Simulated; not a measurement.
Correlation energies from several functionals, in hartree. Species: Ca+ [Ar] 4s1; O4+ [He] 2s2; Yb2+ [Xe] 4f14; Po4+ [Hg]. Method: non-relativistic Kohn-Sham, PBE, spin-polarised, spherical densities, point nucleus; computed with a radial shooting solver on a logarithmic mesh with Libxc functionals. Every spin shell is full or empty, so the densities are truly spherical. Functionals are evaluated on that one density, not self-consistently.

functional       Ca+        O4+     Yb2+     Po4+
PW92         -1.5363   -0.30772  -7.0468  -8.5828
VWN5         -1.5435   -0.30914  -7.0766  -8.6174
PZ           -1.5333   -0.30716  -7.0501  -8.5912
Chachiyo     -1.5099   -0.30179  -6.9664  -8.4932
PBE         -0.74949   -0.10089  -4.0950  -5.0423
PBEsol      -0.87109   -0.12483  -4.5943  -5.6392
P86         -0.85628   -0.12123  -4.6063  -5.6637
AM05         -1.3979   -0.27003  -6.6221  -8.0977
OP (B88)    -0.77471   -0.13401  -3.6192  -4.3593
TPSS        -0.75220   -0.10277  -4.0944  -5.0408
revTPSS     -0.76897   -0.10735  -4.1300  -5.0795
SCAN        -0.74331   -0.10284  -4.1500  -5.0656
B95         -0.88750   -0.13225  -5.0830  -6.3019
Tao-Mo      -0.69433  -0.079326  -3.9984  -4.9347

Cost: 4 timed runs behind this took 0.08 to 0.3 s of wall time each, on one thread (processor not recorded).
